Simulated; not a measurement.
cis-RuBr2(CO)4 (RuC4Br2O4), relaxed as a singlet with RKS PBE-D4/def2-SVP, starting from the GFN2-xTB geometry. Force threshold 0.03 eV/Å.

In the def2 sets Ru takes a core potential; there is no spin–orbit coupling.

Start:

```xyz
11

Ru   -0.059    0.014    0.030
Br   -0.899   -0.039    2.436
C     0.445    0.093   -1.789
O     0.680    0.163   -2.893
Br   -2.338    0.804   -0.799
C     1.580   -0.571    0.764
O     2.529   -0.922    1.270
C    -0.858   -1.728   -0.069
O    -1.495   -2.657   -0.027
C     0.224    1.878    0.390
O     0.191    2.964    0.688
```

Q: Estimate the energy that the relaxation releases and the steps that it takes.

A: 5.1 kcal/mol, in 6 steps; 18 s on 2 threads of AMD EPYC 7R13 on a shared host and a share (18 GiB) of an NVIDIA H100 80GB HBM3. No frequencies were taken in this run, so the end may be a saddle point.

Q: Does the start keep its bonding and symmetry?

A: By distances, no bond broke or formed. The bond that changes most is Ru1–C8, from 1.92 to 1.96 Å (atoms count from 1). Point group C2v at the start, C2v at the end, both within 0.05 Å.

Q: Predict the relaxed structure.

A: 
Cartesian coordinates in Å:
```
Ru -0.112 0.026 0.056
Br -0.945 -0.033 2.490
C 0.422 0.098 -1.769
O 0.737 0.144 -2.878
Br -2.406 0.823 -0.795
C 1.551 -0.563 0.771
O 2.554 -0.921 1.212
C -0.905 -1.767 -0.058
O -1.426 -2.787 -0.092
C 0.205 1.932 0.413
O 0.325 3.047 0.650
```
Bond lengths: 4 × C–Ru 1.90 to 1.96 Å; 4 × C–O 1.15 Å; 2 × Br–Ru 2.57 Å.
